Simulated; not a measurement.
# Abstraction of H: Si3H8O + C2H7O2Si → Si3H7O + C2H8O2Si

Species: Si3H8O `[SiH3]O[SiH2][SiH3]`, singlet; C2H7O2Si `CO[SiH]OC`, doublet; Si3H7O `[SiH3]O[SiH][SiH3]`, doublet; C2H8O2Si `CO[SiH2]OC`, singlet. A radical takes H: the energy is the difference in strength between two Si–H bonds in different surroundings.

Shapes, held fixed at every level: PBE0-D4/def2-TZVP. Flexible molecules stand in one conformer, not always the lowest. Programs: an electronic-structure code. Electronic energies: no zero-point or thermal term.

```
               level                   kind  ΔE (kJ/mol)  less CCSD(T)/CBS estimate
      MP2/def2-TZVPP    perturbation theory        -32.6                       -0.7
       HF/def2-TZVPP           Hartree–Fock        -29.7                       +2.2
r2SCAN-D4/def2-TZVPP               meta-GGA        -28.5                       +3.4
 B3LYP-D4/def2-TZVPP          global hybrid        -30.6                       +1.3
  PBE0-D4/def2-TZVPP          global hybrid        -30.1                       +1.8
  CCSD(T)/def2-TZVPP  coupled cluster or CI        -33.4                       -1.5
     CCSD/def2-TZVPP  coupled cluster or CI        -33.3                       -1.4
CCSD(T)/CBS estimate  coupled cluster or CI        -31.9                        0.0
```

The highest level, CCSD(T)/CBS estimate, gives ΔE = -31.9 kJ/mol; the levels span -33.4 to -28.5. The column of differences is taken from that level and isn't an error. No measured value is set beside it here. Open shells run unrestricted. The CBS estimate extrapolates MP2 from def2-TZVPP and def2-QZVPP and adds CCSD(T) − MP2 in the triple-zeta set, cores frozen.

Cost: 18 of the runs behind this (inputs of 11 to 13 atoms) took 2.7 s to 14 min of wall time each (median 7.5 s), on 2 to 4 threads of various AMD EPYC and Intel Xeon processors (where recorded), plus one NVIDIA H100 GPU for one of the runs. Some hosts and some GPUs were shared, and the program was a development build.
